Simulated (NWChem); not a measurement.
|  | SMILES | formula | geometry optimised at |
|---|---|---|---|
| A | ClB(Cl)B(Cl)Cl | B2Cl4 | PBE0/def2-SVP |
| B | S=[Si] | SiS, singlet | PBE0/def2-SVP |
| C | CC(C)Br | C3H7Br | PBE0/def2-SVP |
| D | C=CBr | C2H3Br | PBE0/def2-SVP |

**Question.** Rank by dipole moment, lowest first, as NWChem gives it at B3LYP/aug-cc-pVTZ. Flexible species stand in one conformer each, which need not be the lowest.

**Answer.** A (0.00 D), D (1.38 D), B (1.81 D), C (2.29 D)
